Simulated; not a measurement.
C₂H₇ClSi₂ (`C=C[SiH]([SiH3])Cl`). Total charge 0; spin multiplicity 1.

```xyz
12

C    -1.553   -1.189    1.353
C    -0.639   -0.233    1.207
Si    0.756   -0.384   -0.002
Si    0.708    1.295   -1.631
Cl    2.564   -0.201    0.992
H    -1.502   -2.119    0.794
H    -2.392   -1.088    2.036
H    -0.734    0.678    1.795
H     0.707   -1.742   -0.604
H     1.890    1.177   -2.525
H    -0.532    1.179   -2.446
H     0.726    2.626   -0.969
```

Q: Give the diagnostics of a CCSD(T)/def2-TZVPP run (frozen core). (Best estimate.)

A: the program gave: T1 = 0.0115, largest single amplitude 0.011, largest double 0.044, (T) share of the correlation energy 4.1 %, 9 CCSD cycles. The RHF solution is stable towards an unrestricted one. T1 lies under the customary mark of 0.02 for closed shells.
